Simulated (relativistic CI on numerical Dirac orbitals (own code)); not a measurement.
A reference radial Dirac CI calculation of Lv IV gave the lowest total energy -52048.05040 Ha in 67 SCF steps, from this input:

```
atom Lv  Z=116  charge=3  electrons=113
nucleus A=293  rms_radius_fm=6.1226
hamiltonian dirac-coulomb  breit=on  qed=on  c_scale=1
orbitals kli  potential=per-configuration
slater_scale 1
correlation none
mixing on
grid step=0.0125 r_max=98.4
scf mixing=0.4 start=green max_iterations=150 tolerance=2e-08 node_fill=0.05
configurations
  [Rn] 5f14 6d10 7s2 7p
  [Rn] 5f14 6d10 7s2 7d
  [Rn] 5f14 6d10 7s 7p2
  [Rn] 5f14 6d10 7s2 8s
  [Rn] 5f14 6d10 7s2 7f
end
```

One setting was then changed, and the output read:

```
SCF 1: [Rn] 5f14 6d10 7s2 7p
 iter      energy (Ha)   residual   last orbital (Ha)
    1    -52113.243315   3.86e+00     -1.90284
    2    -52193.122277   1.79e+00     -1.28345
    3    -52203.190928   5.82e-01     -1.11688
    4    -52204.427106   1.46e-01     -1.12203
    5    -52204.464452   3.77e-02     -1.10637
    6    -52204.466589   1.24e-02     -1.09836
    7    -52204.471867   8.67e-03     -1.10180
    8    -52204.470235   7.95e-04     -1.10052
    9    -52204.470113   5.17e-05     -1.10031
   10    -52204.470099   7.10e-06     -1.10030
   11    -52204.470100   6.27e-07     -1.10030
   12    -52204.470100   5.99e-08     -1.10030
   13    -52204.470100   8.72e-10     -1.10030
SCF 2: [Rn] 5f14 6d10 7s2 7d
 iter      energy (Ha)   residual   last orbital (Ha)
    1    -52113.302326   3.86e+00     -1.07969
    2    -52192.584911   1.79e+00     -0.76197
    3    -52202.661754   5.82e-01     -0.68166
    4    -52203.893362   1.39e-01     -0.67679
    5    -52203.926070   3.60e-02     -0.67045
    6    -52203.928980   1.17e-02     -0.66646
    7    -52203.933344   6.23e-03     -0.66749
    8    -52203.932027   2.28e-04     -0.66707
    9    -52203.932127   7.89e-06     -0.66704
   10    -52203.932122   1.62e-05     -0.66704
   11    -52203.932126   1.24e-06     -0.66704
   12    -52203.932126   3.47e-08     -0.66704
   13    -52203.932126   2.48e-09     -0.66704
SCF 3: [Rn] 5f14 6d10 7s 7p2
 iter      energy (Ha)   residual   last orbital (Ha)
    1    -52113.089443   3.86e+00     -1.90284
    2    -52192.470570   1.79e+00     -1.28675
      ... 24 steps not shown
SCF 5: [Rn] 5f14 6d10 7s2 7f
 iter      energy (Ha)   residual   last orbital (Ha)
    1    -52113.578063   3.86e+00     -0.51918
    2    -52192.251233   1.79e+00     -0.41107
    3    -52202.373000   5.71e-01     -0.36263
    4    -52203.558900   1.40e-01     -0.36706
    5    -52203.607659   2.32e-02     -0.36118
    6    -52203.613151   8.17e-03     -0.36081
    7    -52203.616337   2.13e-03     -0.36120
    8    -52203.616884   1.58e-04     -0.36141
    9    -52203.616951   8.26e-05     -0.36139
   10    -52203.616944   8.82e-06     -0.36137
   11    -52203.616944   8.00e-07     -0.36137
   12    -52203.616944   1.44e-07     -0.36137
   13    -52203.616944   3.29e-08     -0.36137
   14    -52203.616944   3.08e-08     -0.36137
   15    -52203.616944   1.10e-08     -0.36137
orbital energies (Ha): 6s -8.0354  6p1/2 -6.4134  6p3/2 -4.1281  6d3/2 -2.1978  6d5/2 -1.9906  7s -1.8555  7p1/2 -1.4322  7p3/2 -1.1003
configuration averages (Ha): Dirac-Coulomb, Breit, QED
  7s2 7p                      -52204.470100    0.000000   64.570337
  7s2 7d                      -52203.932126    0.000000   64.569976
  7s 7p2                      -52203.811571    0.000000   64.567187
  7s2 8s                      -52204.017207    0.000000   64.570833
  7s2 7f                      -52203.616944    0.000000   64.569991
levels: no., configuration, term, J, E (cm-1), weight
   1 7s2 7p                 2P*  1/2              0.0  1.00
   2 7s2 7p                 2P*  3/2          79598.0  1.00
   3 7s 7p2                 4P   1/2          91849.3  0.66
   4 7s 7p2                 4P   3/2         151263.9  0.87
   5 7s2 8s                 2S   1/2         151652.4  0.98
   6 7s 7p2                 2D   5/2         160428.7  0.37
   7 7s2 7d                 2D   3/2         166154.6  0.81
   8 7s2 7d                 2D   5/2         178590.1  0.64
   9 7s 7p2                 2D   3/2         181075.1  0.57
  10 7s 7p2                 2P   1/2         182612.9  0.71
  11 7s2 7f                 2F*  7/2         240206.3  1.00
  12 7s2 7f                 2F*  5/2         240273.5  1.00
  13 7s 7p2                 2D   5/2         242849.2  0.50
  14 7s 7p2                 2P   3/2         264150.2  0.71
lowest total energy -52140.141547 Ha
end: converged
```

(1) Which setting was changed?
A. Slater scale
B. SCF tolerance
C. start potential
D. Breit term

Results:

(1) D. The Breit term off.
